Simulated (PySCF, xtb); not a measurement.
CF3, SMILES F[C-](F)F, charge -1.

GFN2-xTB (xtb) at its own geometry gives an orbital gap of 9.86 eV.

Geometry: ωB97X-D3(BJ)/def2-SVPD.

Task: What does PBE/def2-TZVPD (PySCF) give? (The exact figures need the calculation; the answer reports its results.)

Result: gap 3.42 eV (levels 0.99 and 4.41 eV).
